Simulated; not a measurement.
Cn, 112 electrons, occupied as [Rn] 5f14 6d10 7s2 (a chosen configuration; the ground configuration is not known).

Calculated with a radial shooting solver on a logarithmic mesh with Libxc functionals: scalar-relativistic Kohn-Sham, LDA (Slater exchange, Perdew-Wang correlation), spin-polarised, spherical densities, point nucleus.

Energy parts (hartree):
part                        energy
total                  -47047.1913
kinetic                 63505.7505
electron-nucleus      -126618.2968
Hartree                 16727.9530
exchange-correlation     -662.5979

Orbitals (lengths in bohr, moments of r in powers of bohr; r(max) is where P^2 peaks):
| orbital | occ. | eigenvalue (hartree) | <1/r> | r(max) |
|---|---|---|---|---|
| 1s | 2 | -7116.598 | 192.4 | 0.005193 |
| 2s | 2 | -1449.277 | 45.19 | 0.03403 |
| 2p | 6 | -1079.455 | 31.37 | 0.03186 |
| 3s | 2 | -387.8604 | 15.99 | 0.09881 |
| 3p | 6 | -289.4608 | 12.27 | 0.1080 |
| 3d | 10 | -231.6106 | 11.04 | 0.08952 |
| 4s | 2 | -110.5184 | 6.959 | 0.2193 |
| 4p | 6 | -78.78169 | 5.577 | 0.2469 |
| 4d | 10 | -56.78843 | 4.987 | 0.2497 |
| 4f | 14 | -36.34894 | 4.627 | 0.2102 |
| 5s | 2 | -28.53978 | 3.292 | 0.4369 |
| 5p | 6 | -17.98007 | 2.661 | 0.5034 |
| 5d | 10 | -9.97569 | 2.269 | 0.5539 |
| 6s | 2 | -5.06931 | 1.490 | 0.8669 |
| 5f | 14 | -2.66560 | 1.828 | 0.6131 |
| 6p | 6 | -2.25558 | 1.131 | 1.060 |
| 7s | 2 | -0.35738 | 0.5230 | 2.056 |
| 6d | 10 | -0.30347 | 0.7443 | 1.392 |

The highest occupied level is 6d at -8.258 eV. The density falls to 0.001 e/bohr^3 at r = 4.29 bohr.

The run behind this took 0.55 s of wall time on one thread of Arm Neoverse N1. The host was shared with other jobs, which can slow a run.
